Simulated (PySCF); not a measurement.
## Electron correlation in Th²⁺ (thorium, charge +2)

[Rn] 6d1 7s1, high-spin 3D determinant (an excited configuration). Calculation: PySCF 2.14, in cc-pVDZ-X2C (9s8p6d4f1g, 100 functions); scalar relativity by spin-free X2C-1e. Frozen: [Kr] 4d10 4f14; 28 electrons correlated.

```csv
level,correlation energy (mhartree)
CCSD,-534.15
(T),-12.21
CCSD(T),-546.36
```

Diagnostics: T1 = 0.012, D1 = 0.0844, largest double amplitude 0.038.

Spin-orbit coupling, absent here, splits the open shell strongly.

Cost of the coupled-cluster step: about 2.9 core-minutes, for 28 correlated electrons.

This basis was not built for core-valence correlation, so the inner-shell part is incomplete.
